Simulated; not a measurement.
No19+, configuration [Hg] 5f3 (the NIST ground configuration). Calculated with a radial shooting solver on a logarithmic mesh with Libxc functionals: non-relativistic Kohn-Sham, LDA (Slater exchange, Perdew-Wang correlation), spin-unpolarised, spherical densities, point nucleus; relativity is left out, which matters for an element this heavy.

Radial electron density D(r) = 4 pi r^2 rho(r):

r (bohr),D(r) (e/bohr)
0.001142,9.970
0.001511,16.19
0.002015,25.99
0.002666,39.85
0.003528,58.58
0.004668,81.45
0.006176,105.4
0.008171,124.7
0.01081,133.0
0.01431,129.2
0.01893,124.2
0.02525,137.3
0.0334,170.4
0.0442,193.5
0.05848,181.3
0.07737,169.3
0.1024,188.8
0.1355,177.7
0.1792,135.6
0.2371,145.3
0.3163,125.3
0.4185,62.23
0.5537,51.05
0.7326,39.35
0.9694,15.01
1.283,4.011
1.697,0.5822
2.245,0.02141
2.971,0.0001144

D(r) has 5 maxima, at r = 0.0112, 0.0456, 0.113, 0.259, 0.572 bohr, and minima at 0.0186, 0.0743, 0.193, 0.507 bohr, inside which lie 1.89, 11.44, 31.16, 62.57 electrons.

Run time: the run behind this took 0.12 s (wall time) on one thread (processor not recorded).
